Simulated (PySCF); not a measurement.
A side-by-side comparison of computed properties.

First species: C6H6ClNSi.
SMILES: `C#C[Si@@](Cl)(C#CC)N=C`

Second species: C4H7FO3.
InChI=1S/C4H7FO3/c5-3-8-4-6-1-2-7-4/h4H,1-3H2

Levels: CAM-B3LYP/def2-SVPD for HOMO energy, LUMO energy, HOMO–LUMO gap and static isotropic polarisability; TDDFT CAM-B3LYP/def2-SVPD for lowest singlet excitation; TDA CAM-B3LYP/def2-SVPD for lowest triplet excitation (Tamm–Dancoff). Geometries: GFN2-xTB. Each structure is a single optimised conformer of the isolated species, non-relativistic unless stated. Electronic properties by PySCF.

The conformers computed, where there is a choice (atom-mapped SMILES and torsion angles):
- `[CH:1]#[C:2][Si@@:3]([Cl:4])([C:5]#[C:6][CH3:7])[N:8]=[CH2:9]`: C2–Si3–N8–C9 -122°

The conformers of `FCOC1OCCO1` aren't listed.

Which has the higher HOMO energy?

The first: -8.61 eV against -9.63 eV, a difference of 1.02 eV.

Which has the higher T1 energy?

The second: 7.59 eV against 3.41 eV, a difference of 4.18 eV.

Which has the higher static isotropic polarisability?

The first: 113.5 au against 59.1 au, a difference of 54.4 au.

Which of the two has the higher LUMO energy, and by how much?

The second: 1.18 eV against -0.15 eV, a difference of 1.33 eV.

Which has the higher S1 energy?

The second: 7.77 eV against 3.99 eV, a difference of 3.78 eV.

Which has the higher HOMO–LUMO gap?

The second: 10.81 eV against 8.46 eV, a difference of 2.35 eV.

On the first: The vertical singlet–triplet gap S1 − T1 is 0.58 eV (TDDFT singlet less Tamm–Dancoff triplet; S1: HOMO→LUMO, weight 0.81; T1: HOMO→LUMO, weight 0.76). In wavenumbers S1 is 32200 cm⁻¹ (1 eV = 8065.54 cm⁻¹).

On the second: The principal polarisabilities are 52.7, 55.0 and 69.5 au; their mean is the isotropic value. No computed singlet falls in the visible range (750 to 380 nm, 1.65 to 3.26 eV); S1 lies 4.51 eV above its blue end.

Of two timed runs behind this (TDDFT CAM-B3LYP/def2-SVPD; inputs of 15 atoms), the shorter needed 1.7 min of wall time and the longer 2.1 min, on one thread of Arm Neoverse N1. The hosts were shared, so the times are rough.
